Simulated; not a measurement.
C8H14CuNO⁺, that is Cu(acnac)(C3H6) with one electron fewer. Total charge 1; doublet. Geometry PBE-D4/def2-SVP, that of the neutral singlet; atoms count from 1.

```xyz
25

Cu    0.789   -0.563   -0.546
O     1.241    1.270   -0.079
C     0.360    2.100    0.351
C     0.879    3.486    0.700
C    -1.016    1.842    0.531
C    -1.693    0.620    0.273
C    -3.189    0.596    0.517
N    -1.091   -0.476   -0.177
H     0.302    4.275    0.177
H     0.784    3.679    1.788
H     1.944    3.562    0.416
H    -1.629    2.674    0.908
H    -3.433    0.985    1.526
H    -3.603   -0.428    0.428
H    -3.713    1.246   -0.215
H    -1.745   -1.254   -0.310
C     2.461   -1.511   -1.116
C     1.364   -2.391   -1.156
C     1.086   -3.435   -0.104
H     3.169   -1.532   -0.269
H     2.822   -1.016   -2.032
H     0.870   -2.555   -2.133
H     0.000   -3.553    0.089
H     1.465   -4.430   -0.428
H     1.576   -3.189    0.859
```

Question: Estimate the Mulliken populations from the PBE0/def2-TZVP orbitals of the program.

Answer: 
```csv
atom,charge (e),spin (α − β),d electrons
Cu1,0.09,0.05,9.71
O2,-0.30,0.22,–
C3,0.35,-0.07,–
C4,-0.39,0.00,–
C5,-0.18,0.65,–
C6,0.18,-0.19,–
C7,-0.38,0.01,–
N8,-0.20,0.39,–
H9,0.17,0.00,–
H10,0.18,0.00,–
H11,0.18,0.00,–
H12,0.20,-0.03,–
H13,0.18,-0.01,–
H14,0.15,0.00,–
H15,0.18,-0.01,–
H16,0.25,-0.02,–
C17,-0.22,0.00,–
C18,0.00,0.00,–
C19,-0.40,0.00,–
H20,0.17,0.00,–
H21,0.17,0.00,–
H22,0.16,0.00,–
H23,0.13,0.00,–
H24,0.17,0.00,–
H25,0.15,0.00,–
```
Mulliken values and Mayer orders depend strongly on the basis.

Question: Where does the spin sit?

Answer: Summed by element: Cu 0.05, O 0.22, C 0.39, N 0.39, H -0.06, of 1 unpaired in all. Largest on single atoms: C5 0.65, N8 0.39, O2 0.22.

Question: And the Mayer bond orders between bonded heavy atoms (over 0.3)?

Answer: Cu1–O2 0.47 (1.95 Å); Cu1–N8 0.62 (1.92 Å); Cu1–C17 0.55 (2.00 Å); Cu1–C18 0.53 (2.01 Å); O2–C3 1.62 (1.28 Å); C3–C4 1.02 (1.52 Å); C3–C5 1.15 (1.41 Å); C5–C6 1.21 (1.42 Å); C6–C7 1.00 (1.52 Å); C6–N8 1.66 (1.33 Å); C17–C18 1.44 (1.41 Å); C18–C19 1.01 (1.51 Å).
